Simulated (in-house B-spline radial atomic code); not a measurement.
Binding energies in Pu⁴⁺

NIST's tabulated ground configuration is [Rn] 5f4; each binding energy is the energy of the ion with one electron taken from that subshell, relaxed, less that of the parent. Method: Dirac-Hartree-Fock, average of configuration, Fermi nucleus of rms radius 5.8948 fm. Calculated with a radial B-spline atomic code at the basis-set limit. Energies include first-order Breit, QED and recoil terms.

```csv
subshell,X-ray name,binding energy (eV),-ε (eV),relaxation (eV)
1s,K,121831,122731.2,105.6
2s,L1,23164.2,23338.4,62.9
2p1/2,L2,22317.4,22497.7,68.8
2p3/2,L3,18107.1,18231.9,62.3
3s,M1,5992.3,6051.5,35.3
3p1/2,M2,5609.2,5669.2,37.0
3p3/2,M3,4625.3,4670.9,33.4
3d3/2,M4,4025.4,4071.3,37.2
3d5/2,M5,3830.7,3872.7,36.0
4s,N1,1617.9,1639.9,16.1
4p1/2,N2,1443.5,1465.2,16.3
4p3/2,N3,1181.9,1198.8,14.4
4d3/2,N4,904.3,920.4,14.7
4d5/2,N5,856.5,871.4,14.2
5s,O1,408,415.4,6.1
5p1/2,O2,337,343.9,5.8
5p3/2,O3,274.1,279.5,4.9
5d3/2,O4,166.8,171.1,4.2
5d5/2,O5,157.2,161.2,4.0
6s,P1,98.8,100.13,1.06
6p1/2,P2,74.96,76.08,0.92
6p3/2,P3,63.01,63.71,0.63
5f,-,48.11,49.91,1.95
```

Relaxation = -ε minus the binding energy without Breit, QED and recoil terms.

Emission lines follow as differences of binding energies, with λ = 12398.42 eV·Å / E:

```csv
line,holes,energy (eV),wavelength (Å)
K-L3,1s → 2p3/2,103724.3,0.11953
K-L2,1s → 2p1/2,99514.0,0.12459
K-M3,1s → 3p3/2,117206.1,0.10578
L3-M5,2p3/2 → 3d5/2,14276.4,0.86846
L2-M4,2p1/2 → 3d3/2,18292.0,0.67781
L1-M3,2s → 3p3/2,18538.9,0.66878
L3-M1,2p3/2 → 3s,12114.8,1.0234
L2-N4,2p1/2 → 4d3/2,21413.1,0.57901
```

Problem. What screening constant σ does Moseley's law, E = (3/4)·13.6057 eV·(Z - σ)², need for K-L3?

Solution. σ = -6.82.

Moseley's non-relativistic formula needs a falling, then negative, screening constant for heavy elements, because relativity binds the 1s electron more strongly than the formula allows.

Problem. What does it cost to remove both a 1s and a 5f electron?

Solution. 121900 eV, which is 18.9 eV more than the two single binding energies together.

Problem. What does it cost to remove both a 3p3/2 and a 4d3/2 electron?

Solution. 5580.1 eV, which is 50.56 eV more than the two single binding energies together.

Problem. What does it cost to remove both a 2p3/2 and a 4s electron?

Solution. 19785 eV, which is 60.17 eV more than the two single binding energies together.

Run times: 39 timed runs behind this took 1.3 to 1.6 s of wall time each (median 1.4 s), on one thread (processor not recorded).
